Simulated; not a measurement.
Input (X2C-CCSD(T)/cc-pVTZ-DK):

Input:
```yaml
crystal:
  periodic: [false, false, false]
  atoms:
    - {symbol: B, position_ang: [-0.80130280, 0.03717200, -0.01324711]}
    - {symbol: N, position_ang: [0.63022564, -0.02923583, 0.01041887]}
    - {symbol: H, position_ang: [-1.44493786, -0.80676648, 0.54991677]}
    - {symbol: H, position_ang: [-1.34513778, 0.93619658, -0.59604221]}
    - {symbol: H, position_ang: [1.20992710, 0.53957348, 0.63517377]}
    - {symbol: H, position_ang: [1.17508306, -0.65021282, -0.59574486]}
basis:
  gaussian:
    orbitals: cc-pVTZ-DK
total_charge: 1
magnetization: {spin_polarized: true, initial_magnetization: 1}
correlation: {method: ccsd_t, electrons: outside_noble_gas}
```

End of the output:

```
cycle   1  -7.92384235 eV  change   -5.8e-1 eV  update   6.6e-2
cycle   2  -8.18925549 eV  change   -2.7e-1 eV  update   2.6e-2
cycle   3  -8.23853234 eV  change   -4.9e-2 eV  update   2.0e-2
cycle   4  -8.24535564 eV  change   -6.8e-3 eV  update   1.3e-2
cycle   5  -8.25201988 eV  change   -6.7e-3 eV  update   4.9e-3
cycle   6  -8.25197929 eV  change    4.1e-5 eV  update   1.2e-3
cycle   7  -8.25208872 eV  change   -1.1e-4 eV  update   4.8e-4
cycle   8  -8.25210733 eV  change   -1.9e-5 eV  update   1.8e-4
cycle   9  -8.25203861 eV  change    6.9e-5 eV  update   8.9e-5
cycle  10  -8.25207627 eV  change   -3.8e-5 eV  update   4.5e-5
cycle  11  -8.25208150 eV  change   -5.2e-6 eV  update   2.1e-5
cycle  12  -8.25207255 eV  change    8.9e-6 eV  update   8.1e-6
perturbative correction -0.24508831 eV, -0.0090068293 hartree
Total energy: -2218.68014483 eV, -81.5349914469 hartree
Relativity: scalar
```
